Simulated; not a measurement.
Results of a calculation; reference values are marked as such.
Species: Bh2+. Configuration: [Hg] 5f14 6p5.5 6d4 7s1.5 (fractional occupations, a model configuration). Level of theory: Dirac Kohn-Sham, BLYP, spin-unpolarised, spherical densities, point nucleus; open shells fill j = l - 1/2 first (a radial shooting solver on a logarithmic mesh with Libxc functionals).

Normalised radial functions P(r) = r R(r) (large component), r in bohr:

r           5f7/2
0.001022   0.0000
0.001626   0.0000
0.002586   0.0000
0.004112   0.0000
0.00654    0.0001
0.0104     0.0004
0.01654    0.0021
0.02631    0.0103
0.04185    0.0439
0.06655    0.1541
0.1058     0.4023
0.1683     0.6576
0.2677     0.3900
0.4258    -0.5863
0.6772    -1.2009
1.077     -0.8364
1.727     -0.2780
2.746     -0.0432
4.368     -0.0022
6.946     0.0000

5f7/2: eigenvalue -53.359 eV, 1 radial node at r = 0.330 bohr, <r> = 0.842 bohr, 90 % of the charge inside 1.30 bohr.

Time and hardware: the run behind this took 0.29 s on one thread (processor not recorded).
